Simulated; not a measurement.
Po, configuration [Hg] 6p4.

Method: scalar-relativistic Kohn-Sham, SCAN, spin-polarised, spherical densities, finite nucleus; open shells are filled with parallel spins first (spin-orbit coupling, left out, can overturn this in heavy ions); meta-GGA in the generalised Kohn-Sham scheme; Fermi nuclear charge, rms radius 5.5628 fm; computed with a radial shooting solver on a logarithmic mesh with Libxc functionals.

Energy parts (eV):
part                       energy
total                  -603790.20
kinetic                 686826.41
electron-nucleus      -1510637.68
Hartree                 231024.34
exchange-correlation    -11003.27

Orbitals (lengths in bohr, moments of r in powers of bohr; r(max) is where P^2 peaks; r(90%) holds 90 % of the orbital's charge):
orbital  occ.  eigenvalue (eV)      <r^2>    r(max)  r(90%)
1s up       1        -93319.16  0.0003356  0.009479  0.0285
1s down     1        -93319.13  0.0003356  0.009479  0.0285
2s up       1        -16874.26   0.005071   0.05521   0.102
2s down     1        -16874.24   0.005071   0.05521   0.102
2p up       3        -14393.97   0.004358   0.04622  0.0974
2p down     3        -14393.95   0.004358   0.04622  0.0974
3s up       1        -4109.358    0.03253    0.1556   0.247
3s down     1        -4109.337    0.03253    0.1556   0.247
3p up       3        -3399.562    0.03393    0.1563   0.256
3p down     3        -3399.538    0.03393    0.1563   0.256
3d up       5        -2695.017    0.02818    0.1277   0.240
3d down     5        -2694.989    0.02818    0.1277   0.240
4s up       1        -962.7413     0.1543    0.3496   0.529
4s down     1        -962.7134     0.1543    0.3496   0.529
4p up       3        -729.2104     0.1772    0.3694   0.571
4p down     3        -729.1850     0.1772    0.3694   0.571
4d up       5        -464.3573     0.1978    0.3748   0.615
4d down     5        -464.3211     0.1978    0.3748   0.615
4f up       7        -174.7872     0.2192    0.3351   0.677
4f down     7        -174.7315     0.2191    0.3351   0.677
5s up       1        -174.7173     0.7358    0.7534    1.15
5s down     1        -174.6976     0.7368    0.7533    1.15
5p down     3        -108.4108     0.9546    0.8407    1.32
5p up       3        -108.3866     0.9549    0.8401    1.32
5d up       5         -33.8536      1.603    0.9929    1.76
5d down     5         -33.7004      1.584    0.9930    1.75
6s up       1         -17.9712      4.925     1.794    3.05
6s down     1         -16.6753      4.745     1.777    2.98
6p up       3          -6.4811      8.786     2.279    4.14
6p down     1          -5.0052      9.261     2.283    4.28

The highest occupied level is 6p down at -5.005 eV. The density falls to 0.001 e/bohr^3 at r = 4.70 bohr. The electron density at the nucleus is 3.486e+06 e/bohr^3 (large components only). The spin density at the nucleus is -15.10 e/bohr^3 (1s -0.40, 2s 0.15, 3s 0.80, 4s 1.26, 5s 4.92, 6s -21.83). For comparison, the ionisation energy in NIST's Atomic Spectra Database is 8.418 eV (measured). In exact Kohn-Sham theory the highest level is minus the ionisation energy, but local and semilocal functionals leave it too shallow, through self-interaction and a potential that decays too fast; potentials with the right tail come closer.

The run behind this needed 0.52 s of wall time on one thread (processor not recorded).
